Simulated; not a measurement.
Calculated with an electronic-structure code (gas phase, PBE0-D4/def2-TZVP geometries, no zero-point term in ΔE). CCSD(T)/CBS is the MP2 limit (def2-TZVPP, def2-QZVPP) plus CCSD(T) − MP2 in def2-TZVPP, frozen cores. Functionals use def2-TZVPP. Each species was taken in one conformer, which may not be the lowest.

`CO[SiH](F)O[SiH2]F` + `NC[SiH3]` → `F[SiH2]O[SiH2]F` + `CO[SiH2]CN`  (redistribution)

`CO[SiH](F)O[SiH2]F`:

```xyz
13

C     0.753    1.417   -1.317
O    -0.531    0.831   -1.256
Si   -1.360    0.480    0.085
F    -2.693   -0.221   -0.401
O    -0.555   -0.548    1.051
Si    0.429   -1.823    1.232
F     1.827   -1.491    0.538
H     0.980    1.620   -2.363
H     0.787    2.362   -0.764
H     1.513    0.742   -0.915
H    -1.707    1.669    0.877
H     0.681   -2.022    2.672
H    -0.125   -3.017    0.562
```

`NC[SiH3]`:

```xyz
10

N    -1.501    0.150    0.122
C    -0.299   -0.287   -0.578
Si    1.236    0.318    0.330
H    -1.546   -0.254    1.049
H    -2.338   -0.138   -0.369
H    -0.284    0.173   -1.573
H    -0.224   -1.374   -0.741
H     1.185   -0.145    1.746
H     1.313    1.801    0.319
H     2.459   -0.244   -0.306
```

`F[SiH2]O[SiH2]F`:

```xyz
9

F     1.291   -1.769   -0.960
Si    1.246   -0.895    0.371
O     0.225    0.347    0.158
Si   -1.181    0.995   -0.325
F    -2.382    0.089    0.197
H     0.767   -1.766    1.463
H     2.599   -0.352    0.602
H    -1.317    2.328    0.294
H    -1.248    1.023   -1.800
```

`CO[SiH2]CN`:

```xyz
14

C    -1.127   -0.695    1.651
O    -0.755    0.637    1.367
Si   -0.401    1.180   -0.139
C     1.178    0.441   -0.836
N     0.998   -0.983   -1.108
H    -1.330   -0.769    2.721
H    -2.036   -0.976    1.106
H    -0.332   -1.396    1.384
H    -0.265    2.653   -0.023
H    -1.513    0.834   -1.079
H     1.509    1.041   -1.701
H     1.952    0.559   -0.068
H     1.846   -1.399   -1.472
H     0.277   -1.126   -1.804
```

| level | ΔE (kcal/mol) |
| --- | --- |
| r2SCAN-D4 | 7.5 |
| B2PLYP | 6.4 |
| PBE0 | 7.0 |
| CCSD/def2-TZVPP | 6.9 |

Task: What does CCSD(T)/CBS give? (Estimate.)

Result: Computed: +6.8 kcal/mol. The listed levels differ from it by 0.7, -0.4, 0.2, 0.1 kcal/mol.

Largest T1 diagnostic among the species: 0.012.

CCSD(T)/CBS has its own doubt, a few kJ/mol and more with outer-core shells, so smaller differences from it don't rank the levels.

Wall-clock times of runs on species here (9 to 14 atoms): PBE0-D4/def2-TZVPP single point (4 runs), 1.9 to 4.4 s each on 2 to 4 threads, plus one NVIDIA H100 GPU for one of the runs; MP2/def2-QZVPP single point (4 runs), 8 to 52 s each on 2 to 4 threads, plus one NVIDIA H100 GPU for one of the runs; PBE0-D4/def2-TZVP relaxation (4 runs), 18 to 95 s each on 2 to 4 threads, plus one NVIDIA H100 GPU for one of the runs; PBE0-D4/def2-TZVP vibrational analysis (2 runs), 81 s to 2.6 min each on 2 to 4 threads. They ran on various AMD EPYC and Arm Neoverse processors (where recorded). Some hosts and some GPUs were shared with other jobs. The program was a development build.
